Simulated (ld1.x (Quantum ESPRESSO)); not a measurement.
polonium (Po): what ld1.x (Quantum ESPRESSO) 7.5 does with a changed input

Command:

```bash
ld1.x < Po.in > Po.out
```

Input:

```
&input
   title='Po', zed=84., rel=2, dft='PBE', iswitch=3,
   config='[Xe] 4f14 5d10 6s2 6p4', rel_dist='average',
   nld=5, rlderiv=2.25, eminld=-4.0, emaxld=5.0, deld=0.02
 /
 &inputp
   pseudotype=3, tm=.true., lloc=-1, rcloc=2.05,
   nlcc=.false.,
   which_augfun='PSQ', rmatch_augfun_nc=.true.,
   file_pseudopw='Po.UPF', file_wfcaegen='ae.wfc', file_wfcncgen='nc.wfc', file_beta='beta', file_chi='chi', file_wfcusgen='us.wfc'
 /
6
6S  1  0   2.00   0.00  1.95  1.55  0.0
6S  1  0   0.00   0.55  1.55  1.95  0.0
6P  2  1   4.00   0.00  1.50  2.05  0.0
6P  2  1   0.00   0.05  1.50  2.05  0.0
5D  3  2  10.00   0.00  1.70  2.05  0.0
5D  3  2   0.00   1.95  1.70  2.05  0.0
 &test
   configts(1)='5d10 6s2 6p4'
 /
```

Output:

```
Program LD1 v.7.5

 %%%%%%%%%%%%%%%%%%%%%%%%%%%%%%%%%%%%%%%%%%%%%%%%%%%%%%%%%%%%%%%%%%%%%%%%%%%%%%
     Error in routine read_psconfig (1):
     rcut or rcutus is wrong
 %%%%%%%%%%%%%%%%%%%%%%%%%%%%%%%%%%%%%%%%%%%%%%%%%%%%%%%%%%%%%%%%%%%%%%%%%%%%%%

     stopping ...
```

**Question.** This input was made by a single change from one that runs to its end. What was changed?

**Answer.** The change: rcut and rcutus of 6S swapped. The program refuses the input: "read_psconfig: rcut or rcutus is wrong".
